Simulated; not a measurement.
Reactions of C$_{2}$H$_{9}$B$_{2}$N (`BN(B)CC`).

Calculated with an electronic-structure code (gas phase, PBE0-D4/def2-TZVP geometries, no zero-point term in ΔE). CBS: MP2 limit from def2 TZ/QZ plus the TZ coupled-cluster correction, frozen cores. This one scheme is used for every species. DFT in def2-TZVPP. B3LYP here is the variant with VWN-RPA as its local correlation; programs differ in this. def2 core potentials past Kr. For Ga, Ge, Te outer-core shells are correlated without core-valence functions, which leaves a few kJ/mol of doubt a bond. Scalar relativity is left out up to krypton. Each species was taken in one conformer, which may not be the lowest.

```
                                                          reaction  CCSD(T)/CBS(def2) (kJ/mol)
                 `BN(B)CC` + `CN[SiH2]F` → `BN(C)[SiH2]F` + `BNCC`                         -37
`BN(B)CC` + `[OH][Ga]([OH])[SH]` → `C[O][Ga]([OH])[SH]` + `BN(B)C`                           ?
                              `BN(B)CC` + H₂Te → `CC[TeH]` + `BNB`                           ?
                 `BN(B)CC` + `B1N[SiH2]1` → `BN1B[SiH2]1` + `BNCC`                          12
                       `BN(B)CC` + `COC(O)S` → `BSC(O)OC` + `BNCC`                         -10
                             `BN(B)CC` + `CNBN` → `BNBNC` + `BNCC`                           ?
                           `BN(B)CC` + `CCNC` → `BN(C)CC` + `BNCC`                         -56
                `BN(B)CC` + `[NH2][AlH2]` → `B[NH][AlH2]` + `BNCC`                         -26
    `BN(B)CC` + `[OH][GeH]([F])[F]` → `CC[O][GeH]([F])[F]` + `BNB`                          25
                       `BN(B)CC` + `NB(O)Cl` → `BOB(N)Cl` + `BNCC`                         -19
```

Task: Fill in the missing values. (Best estimate.)

Result: the program gave: `BN(B)CC` + `[OH][Ga]([OH])[SH]` → `C[O][Ga]([OH])[SH]` + `BN(B)C`: +71.7 kJ/mol; `BN(B)CC` + H₂Te → `CC[TeH]` + `BNB`: -31.3 kJ/mol; `BN(B)CC` + `CNBN` → `BNBNC` + `BNCC`: -21.2 kJ/mol.

Largest T1 diagnostic: 0.014, for `B1N[SiH2]1`.

Wall times of runs on species here (3 to 15 atoms): PBE0-D4/def2-TZVPP single point (24 runs), 0.25 to 17 s each on 2 to 4 threads, plus one NVIDIA H100 GPU for 2 of the runs; PBE0-D4/def2-TZVP vibrational analysis (19 runs), 1.5 s to 17 min each on 2 to 4 threads, plus one NVIDIA H100 GPU for one of the runs. They ran on various AMD EPYC, Arm Neoverse and Intel Xeon processors (where recorded). Some hosts and some GPUs were shared, so the times are rough. The program was a development build.
